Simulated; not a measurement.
## Nudged elastic band run: CH$_{5}$BNO, charge +1

Input:

```yaml
crystal:
  periodic: [false, false, false]
  atoms:
    - { symbol: B, position_ang: [-0.08325, 1.014246, -0.902738] }
    - { symbol: "N", position_ang: [0.485998, -0.255094, -0.411704] }
    - { symbol: C, position_ang: [0.169101, -0.904988, 0.675518] }
    - { symbol: O, position_ang: [-0.696596, -0.558779, 1.517241] }
    - { symbol: H, position_ang: [0.343746, 1.442787, -1.919283] }
    - { symbol: H, position_ang: [-0.935465, 1.53441, -0.254635] }
    - { symbol: H, position_ang: [1.20689, -0.694044, -0.961371] }
    - { symbol: H, position_ang: [0.676645, -1.835072, 0.91123] }
    - { symbol: H, position_ang: [-1.16706, 0.256522, 1.345752] }
total_charge: 1
basis:
  gaussian: { orbitals: def2-SVP }
hamiltonian:
  xc: hf
neb:
  order_check: false
  images: 7
  f_tol: 0.05
  max_iterations: 60
  initial_path: idpp
  final_atoms:
    - { symbol: B, position_ang: [-0.03584899, 1.135079, -1.08976207] }
    - { symbol: "N", position_ang: [0.27722978, -0.07906228, -0.30111374] }
    - { symbol: C, position_ang: [-0.31801081, -0.37796021, 0.81564011] }
    - { symbol: O, position_ang: [-0.09611751, -1.39238097, 1.52901801] }
    - { symbol: H, position_ang: [0.575978, 1.29555435, -2.09039129] }
    - { symbol: H, position_ang: [-0.87662167, 1.85172808, -0.65502955] }
    - { symbol: H, position_ang: [0.98696301, -0.70850094, -0.64344767] }
    - { symbol: H, position_ang: [-1.08420226, 0.28618003, 1.20059796] }
    - { symbol: H, position_ang: [0.57063945, -2.01064905, 1.23449822] }
```

Launched with:

```bash
$ dft run input.yaml --threads 1 --pin off --max-ram 2048MiB --backend cpu --events-out ev --progress --plain --runs-dir out
```

Output, in part (warnings, iteration lines, the closing report on the highest movable image, with atoms numbered from 0):

```
NEB end point (image 0): max|allowed force component| = 1.287e-2 eV/Å (the criterion of neb.relax_end_points is 1.000e-2)
NEB end point (image 8): max|allowed force component| = 4.648e-3 eV/Å (the criterion of neb.relax_end_points is 1.000e-2)
NEB iter   1: max|band force component| = 3.326e0 eV/Å  barrier→ = 1.2809 eV  barrier← = 1.2927 eV  Δτ_max = 0.1720 Å  (263 SCF iters)
NEB iter   2: max|band force component| = 1.207e0 eV/Å  barrier→ = 1.1770 eV  barrier← = 1.1888 eV  Δτ_max = 0.0789 Å  (197 SCF iters)
NEB iter   3: max|band force component| = 5.944e-1 eV/Å  barrier→ = 1.1383 eV  barrier← = 1.1501 eV  Δτ_max = 0.0267 Å  (169 SCF iters)
NEB iter   4: max|band force component| = 2.869e-1 eV/Å  barrier→ = 1.1230 eV  barrier← = 1.1348 eV  CI = image 4  Δτ_max = 0.0631 Å  (170 SCF iters)
NEB iter   5: max|band force component| = 2.528e-1 eV/Å  barrier→ = 1.1238 eV  barrier← = 1.1356 eV  CI = image 4  Δτ_max = 0.0118 Å  (167 SCF iters)
NEB iter   6: max|band force component| = 5.963e-2 eV/Å  barrier→ = 1.1229 eV  barrier← = 1.1347 eV  CI = image 4  Δτ_max = 0.0107 Å  (172 SCF iters)
NEB iter   7: max|band force component| = 2.892e-2 eV/Å  barrier→ = 1.1226 eV  barrier← = 1.1344 eV  CI = image 4  Δτ_max = 0.0000 Å  (380 SCF iters)
Total energy: -5288.98437917 eV, -194.3665909321 hartree
Atom 0 at    -0.561161     0.509525    -1.246651 Å, force    -0.010973     0.003838    -0.015401 eV/Å
Atom 1 at     0.443531    -0.026667    -0.354189 Å, force     0.022818    -0.017565     0.013372 eV/Å
Atom 2 at     0.147082    -0.693810     0.789943 Å, force    -0.000551     0.028864    -0.025483 eV/Å
Atom 3 at     0.169326    -0.159715     1.903920 Å, force    -0.007526    -0.016662     0.029199 eV/Å
Atom 4 at    -0.181314     1.000335    -2.256619 Å, force    -0.002595    -0.000912     0.000104 eV/Å
Atom 5 at    -1.698871     0.437498    -0.899412 Å, force     0.001675    -0.001416     0.009772 eV/Å
Atom 6 at     1.406972    -0.093634    -0.654487 Å, force     0.003669     0.006447    -0.004171 eV/Å
Atom 7 at    -0.139720    -1.745150     0.804332 Å, force    -0.005963    -0.002013     0.005954 eV/Å
Atom 8 at     0.414165     0.771606     1.913172 Å, force    -0.000554    -0.000581    -0.013346 eV/Å
Dipole moment:     0.314320    -0.121629     0.195188 e Å
```

The forces met the threshold. A vibrational analysis at the climbing image gives one clearly imaginary mode, 510i cm⁻¹: a first-order saddle point. Limits of this set-up: the dipole of an ion depends on the origin.

Final band (atoms are numbered from 1 in the order of the input):

| image | path coordinate (Å) | energy (kJ/mol) | dihedral B1–N2–C3–O4 (°) |
| --- | --- | --- | --- |
| 0 | 0.00 | 0.0 | 0 |
| 1 | 0.66 | 10.7 | -23 |
| 2 | 1.32 | 41.0 | -50 |
| 3 | 1.98 | 83.0 | -77 |
| 4 | 2.64 | 108.3 | -99 |
| 5 | 3.25 | 82.3 | -115 |
| 6 | 3.86 | 39.5 | -136 |
| 7 | 4.47 | 9.6 | -158 |
| 8 | 5.09 | -1.1 | 180 |

Time of the run: 83 s on 1 CPU thread of a shared host.
